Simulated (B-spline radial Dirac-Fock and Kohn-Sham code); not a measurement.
**Atomic rutherfordium: differential elastic cross section for electrons at 3.04 keV**

Level of theory: relativistic (Dirac) partial waves in the static field of the Dirac-Fock atom with Furness-McCarthy exchange, without polarisation or absorption potentials; a B-spline atomic structure program.

Input of the calculation (task.json; shells as n, l, electrons):

```json
{"items": [{
  "Z": 104,
  "q": 0,
  "cfg": [[1, 0, 2], [2, 0, 2], [2, 1, 6], [3, 0, 2], [3, 1, 6], [3, 2, 10], [4, 0, 2], [4, 1, 6], [4, 2, 10], [4, 3, 14], [5, 0, 2], [5, 1, 6], [5, 2, 10], [5, 3, 14], [6, 0, 2], [6, 1, 6], [6, 2, 2], [7, 0, 2]],
  "A": 267,
  "rrms": 5.9532,
  "do": "elastic",
  "energies": [[3040.0, 0]],
  "theta": [0, 0.5, 1, 2, 4, 8, 12, 16, 24, 32, 45, 60, 75, 90, 105, 120, 135, 150, 165, 180]
}]}
```

Command: `python xray2_run.py task.json out`

| θ (°) | dσ/dΩ (Å²/sr) | Sherman function |
| --- | --- | --- |
| 0 | 93.9 | 0.000 |
| 0.5 | 91.2 | 0.000 |
| 1 | 83.7 | 0.000 |
| 2 | 61.2 | 0.000 |
| 4 | 25.0 | 0.000 |
| 8 | 5.07 | -0.001 |
| 12 | 1.55 | 0.001 |
| 16 | 0.684 | 0.008 |
| 24 | 0.243 | 0.020 |
| 32 | 0.114 | -0.017 |
| 45 | 0.0474 | -0.086 |
| 60 | 0.0277 | 0.135 |
| 75 | 0.0127 | 0.207 |
| 90 | 0.00749 | -0.429 |
| 105 | 0.0173 | -0.120 |
| 120 | 0.0170 | 0.156 |
| 135 | 0.00159 | 0.890 |
| 150 | 0.0201 | -0.242 |
| 165 | 0.0889 | -0.073 |
| 180 | 0.131 | 0.000 |

The total elastic cross section is 2.02 Å², the first transport cross section 0.282 Å² and the second, weighted with (3/2) sin²θ, 0.296 Å². The mean deflection is ⟨1 − cos θ⟩ = 0.140, and 5.9 % of the collisions scatter beyond 90°.

On this grid of angles the cross section has minima near 90°, 135°.
